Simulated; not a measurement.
Species: neutral iridium. Configuration: [Kr] 4d10 4f14 5s2 5p4 5d7 6s2 7s2 (not the ground configuration).

Method: scalar-relativistic Kohn-Sham, LDA (Slater exchange, Perdew-Wang correlation), spin-polarised, spherical densities, point nucleus; open shells are filled with parallel spins first (spin-orbit coupling, left out, can overturn this in heavy ions); computed with a radial shooting solver on a logarithmic mesh with Libxc functionals.

Energy parts (hartree):
total: -17813.0609
kinetic: 19804.3958
electron-nucleus: -44161.4066
Hartree: 6879.1342
exchange-correlation: -335.1843

Orbitals (lengths in bohr, moments of r in powers of bohr; r(max) is where P^2 peaks):
| orbital | occ. | eigenvalue (hartree) | <r> | <r^4> | r(max) | <r^2> |
|---|---|---|---|---|---|---|
| 1s up | 1 | -2796.601 | 0.01744 | 4.815e-07 | 0.01083 | 0.0004198 |
| 1s down | 1 | -2796.591 | 0.01744 | 4.815e-07 | 0.01083 | 0.0004198 |
| 2s up | 1 | -489.9219 | 0.07364 | 0.00007131 | 0.06233 | 0.006422 |
| 2s down | 1 | -489.9074 | 0.07364 | 0.00007131 | 0.06233 | 0.006422 |
| 2p up | 3 | -425.8591 | 0.06626 | 0.00005706 | 0.05139 | 0.005366 |
| 2p down | 3 | -425.8438 | 0.06626 | 0.00005706 | 0.05139 | 0.005366 |
| 3s up | 1 | -115.1726 | 0.1906 | 0.002598 | 0.1758 | 0.04154 |
| 3s down | 1 | -115.1617 | 0.1906 | 0.002597 | 0.1758 | 0.04154 |
| 3p up | 3 | -96.44458 | 0.1914 | 0.002828 | 0.1746 | 0.04248 |
| 3p down | 3 | -96.43283 | 0.1914 | 0.002827 | 0.1746 | 0.04248 |
| 3d up | 5 | -75.80405 | 0.1733 | 0.002175 | 0.1420 | 0.03518 |
| 3d down | 5 | -75.79053 | 0.1733 | 0.002175 | 0.1421 | 0.03518 |
| 4s up | 1 | -25.16633 | 0.4236 | 0.05938 | 0.3973 | 0.2025 |
| 4s down | 1 | -25.14566 | 0.4235 | 0.05929 | 0.3973 | 0.2024 |
| 4p up | 3 | -19.02258 | 0.4509 | 0.07934 | 0.4176 | 0.2312 |
| 4p down | 3 | -19.00062 | 0.4507 | 0.07907 | 0.4176 | 0.2309 |
| 4d up | 5 | -11.47909 | 0.4787 | 0.1123 | 0.4262 | 0.2651 |
| 4d down | 5 | -11.45266 | 0.4781 | 0.1113 | 0.4262 | 0.2643 |
| 5s up | 1 | -4.37493 | 0.9671 | 1.586 | 0.8869 | 1.048 |
| 5s down | 1 | -4.24818 | 0.9644 | 1.578 | 0.8834 | 1.043 |
| 4f up | 7 | -3.08548 | 0.5338 | 0.2556 | 0.3943 | 0.3482 |
| 4f down | 7 | -3.04712 | 0.5302 | 0.2459 | 0.3939 | 0.3427 |
| 5p up | 3 | -2.74537 | 1.107 | 2.851 | 0.9937 | 1.383 |
| 5p down | 1 | -2.60960 | 1.108 | 2.898 | 0.9902 | 1.388 |
| 5d up | 5 | -0.87112 | 1.488 | 10.99 | 1.237 | 2.558 |
| 5d down | 2 | -0.75291 | 1.530 | 12.88 | 1.246 | 2.726 |
| 6s up | 1 | -0.60254 | 2.406 | 63.37 | 2.136 | 6.510 |
| 6s down | 1 | -0.55868 | 2.478 | 71.74 | 2.183 | 6.905 |
| 7s up | 1 | -0.09368 | 6.360 | 2943 | 5.730 | 45.11 |
| 7s down | 1 | -0.08921 | 6.515 | 3239 | 5.888 | 47.36 |

The highest occupied level is 7s down at -2.428 eV. Spin moment in Bohr magnetons: 5.

Time and hardware: the calculation behind this took 0.42 s on one thread of Arm Neoverse N1. The host was shared with other jobs.
